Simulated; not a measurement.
Isolated molecules relaxed with PBE0-D4/def2-TZVP; ΔE leaves out vibrations. CCSD(T)/CBS is the MP2 limit (def2-TZVPP, def2-QZVPP) plus CCSD(T) − MP2 in def2-TZVPP, frozen cores. DFT in def2-TZVPP. B3LYP here is the variant with VWN-RPA as its local correlation; programs differ in this. HSE06 is defined as in plane-wave codes. For Ga outer-core shells are correlated without core-valence functions, which leaves a few kJ/mol of doubt a bond. Scalar relativity is left out up to krypton. One conformer a species, not always the lowest.

Consider the isomerisation: `N[SiH2][CH2][GaH2]` → `C[SiH](N)[GaH2]`.

| level | ΔE (kJ/mol) |
| --- | --- |
| r2SCANh-D4 | -6.9 |
| PBE-QIDH | -2.7 |
| PBE | -15.4 |
| B3LYP | -9.4 |
| r2SCANh | -6.8 |
| HSE06 | -11.5 |
| MP2/def2-TZVPP | 6.0 |
| CCSD/def2-TZVPP | -0.7 |

Problem. What does CCSD(T)/CBS give? (An estimate is asked.)

Solution. The calculation gave: -0.3 kJ/mol. The listed levels differ from it by -6.6, -2.4, -15.1, -9.1, -6.5, -11.2, 6.3, -0.4 kJ/mol.

Largest T1 diagnostic among the species: 0.012.

From PBE to PBE0 (25 % exact exchange), in def2-TZVPP and without D4, ΔE moves by +3.8 kJ/mol. Leaving LDA and LC-ωPBE aside and taking each functional with its dispersion term where it has one, the values, not all of them listed here, spread over 12.8 kJ/mol, from PBE-D4 to PBE-QIDH. LDA lies +4.4 kJ/mol from PBE without D4.

CCSD(T)/CBS has its own doubt, a few kJ/mol and more with outer-core shells, so smaller differences from it don't rank the levels.

Wall-clock times of runs on species here (12 atoms): PBE-D4/def2-TZVPP single point (2 runs), 2.5 to 3.1 s each; PBE0-D4/def2-TZVPP single point (2 runs), 3.3 to 4.2 s each; PBE0-D4/def2-TZVP relaxation (2 runs), 64 s to 2 min each; CCSD(T)/def2-TZVPP single point (2 runs), 2.9 to 3.9 min each. They ran on 4 threads of Arm Neoverse V1 or Arm Neoverse V2. The hosts were shared, so the times are rough. The program was a development build.
